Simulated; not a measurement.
Valence configurations of Sg II (all share [Rn]). Calculated with a radial shooting solver on a logarithmic mesh with Libxc functionals: scalar-relativistic Kohn-Sham, r2SCAN, spin-polarised, spherical densities, finite nucleus; open shells are filled with parallel spins first (spin-orbit coupling, left out, can overturn this in heavy ions); meta-GGA in the generalised Kohn-Sham scheme; Fermi nuclear charge, rms radius 5.97 fm (estimated from 0.836 A^(1/3) + 0.57 fm). Energies are relative to 5f14 6d3 7s2; eigenvalues in eV for spin up.

valence,E (eV),moment (Bohr magnetons),e(5f),e(6d),e(7p),e(7s)
5f14 6d3 7s2,0.000,3,-39.631,-12.862,-,-15.133
5f13 6d4 7s2,28.227,5,-45.831,-14.449,-,-15.858
5f12 6d5 7s2,59.941,7,-52.059,-15.962,-,-16.480
5f14 6d3 7p2,13.716,5,-43.328,-15.846,-9.258,-
5f13 6d4.5 7s1.5,27.562,6,-44.802,-14.027,-,-15.759
5f12 6d4 7s2 7p1,69.253,7,-56.180,-18.732,-8.900,-18.561
5f13 6d3 7s2 7p1,36.108,5,-49.839,-17.050,-8.731,-17.854
5f13 6d5 7p1,34.941,7,-45.697,-15.066,-8.031,-
5f14 6d2 7s1 7p2,11.997,5,-45.165,-16.824,-9.691,-18.541
5f13.5 6d3.5 7s2,13.679,4,-42.728,-13.666,-,-15.510

NIST lists [Rn] 5f14 6d3 7s2 as the ground configuration; this level of theory agrees among the configurations tried. The energies are those of spherical high-spin densities, not of single terms.

Cost: 10 timed runs behind this took 0.47 to 0.66 s of wall time each (median 0.55 s), on one thread (processor not recorded).
